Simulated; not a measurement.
Reaction (formal exchange of groups at the Si–C bond): `NC([SiH3])=S` + `N=C(O)[SiH3]` → `N=C([SiH3])[SiH3]` + `NC(O)=S`

Program: an electronic-structure code. Geometries: PBE0-D4/def2-TZVP. ΔE: electronic, gas phase. CCSD(T)/CBS adds triple-zeta CCSD(T) − MP2 to the extrapolated MP2 energy (def2 sets, frozen cores). Functionals use def2-TZVPP. B3LYP here is the variant with VWN-RPA as its local correlation; programs differ in this. HSE06 is defined as in plane-wave codes. One conformer a species, not always the lowest.

`NC([SiH3])=S`:

```xyz
9

N     0.819    0.564    1.188
C     0.114   -0.398    0.589
Si   -0.596   -0.101   -1.140
S    -0.197   -1.866    1.258
H     1.197    0.403    2.110
H     0.988    1.451    0.744
H    -2.070   -0.215   -1.070
H    -0.023   -1.106   -2.063
H    -0.232    1.268   -1.615
```

`N=C(O)[SiH3]`:

Cartesian coordinates in Å:
```
N -1.548 0.115 0.742
C -0.299 0.203 0.563
O 0.475 0.728 1.532
Si 0.698 -0.326 -0.967
H -2.017 -0.296 -0.058
H -0.118 0.967 2.263
H -0.274 -0.893 -1.934
H 1.382 0.851 -1.555
H 1.701 -1.350 -0.586
```

`N=C([SiH3])[SiH3]`:

Cartesian coordinates in Å:
```
N -0.550 0.895 -1.494
C -0.194 0.275 -0.434
Si 1.512 -0.540 -0.247
Si -1.473 0.206 0.966
H 0.189 0.892 -2.205
H 2.258 -0.300 -1.513
H 1.365 -2.000 -0.006
H 2.246 0.052 0.902
H -0.884 0.827 2.184
H -2.710 0.914 0.563
H -1.761 -1.220 1.283
```

`NC(O)=S`:

```xyz
7

N     0.793    0.179    0.654
C    -0.110    0.032   -0.318
O    -1.218   -0.560    0.140
S     0.080    0.505   -1.884
H     1.671    0.611    0.438
H     0.597   -0.139    1.588
H    -1.814   -0.628   -0.618
```

```json
{"level": "PBE-D4", "ΔE (kJ/mol)": "19.5", "difference from CCSD(T)/CBS": "4.0"}
{"level": "B3LYP-D4", "ΔE (kJ/mol)": "16.7", "difference from CCSD(T)/CBS": "1.2"}
{"level": "HSE06-D4", "ΔE (kJ/mol)": "14.5", "difference from CCSD(T)/CBS": "-1.0"}
{"level": "revPBE", "ΔE (kJ/mol)": "18.9", "difference from CCSD(T)/CBS": "3.4"}
{"level": "BHLYP", "ΔE (kJ/mol)": "12.2", "difference from CCSD(T)/CBS": "-3.3"}
{"level": "HF/def2-SVP", "ΔE (kJ/mol)": "-0.3", "difference from CCSD(T)/CBS": "-15.8"}
{"level": "CCSD/def2-SVP", "ΔE (kJ/mol)": "8.0", "difference from CCSD(T)/CBS": "-7.5"}
{"level": "CCSD(T)/def2-SVP", "ΔE (kJ/mol)": "11.1", "difference from CCSD(T)/CBS": "-4.4"}
{"level": "HF/def2-TZVPP", "ΔE (kJ/mol)": "3.4", "difference from CCSD(T)/CBS": "-12.1"}
{"level": "CCSD/CBS(def2)", "ΔE (kJ/mol)": "12.6", "difference from CCSD(T)/CBS": "-2.9"}
{"level": "CCSD(T)/CBS", "ΔE (kJ/mol)": "15.5", "difference from CCSD(T)/CBS": "0"}
```

Largest T1 diagnostic among the species: 0.018.

From PBE to PBE0 (25 % exact exchange), in def2-TZVPP and without D4, ΔE moves by −5.1 kJ/mol. In def2-TZVPP, CCSD(T) changes the Hartree–Fock value by +10.4 kJ/mol (the triples alone add +2.9 kJ/mol) and MP2 changes it by +13.7 kJ/mol. At CCSD(T), def2-SVP lies −4.4 kJ/mol from the extrapolated value and def2-TZVPP −1.6 kJ/mol.

CCSD(T)/CBS has its own doubt, a few kJ/mol and more with outer-core shells, so smaller differences from it don't rank the levels.

Wall-clock times of runs on species here (7 to 11 atoms): CCSD(T)/def2-SVP single point (4 runs), 1.9 to 4.9 s each; PBE-D4/def2-TZVPP single point (4 runs), 1.6 to 4.2 s each; PBE0-D4/def2-TZVPP single point (4 runs), 2 to 4.6 s each; PBE0-D4/def2-TZVP relaxation (4 runs), 15 to 37 s each; CCSD(T)/def2-TZVPP single point (4 runs), 27 s to 9.1 min each; PBE0-D4/def2-TZVP vibrational analysis (4 runs), 68 s to 3.5 min each. They ran on 2 threads of Arm Neoverse V1 or Intel Xeon 6975P-C. The hosts were shared, so the times are rough. The program was a development build.
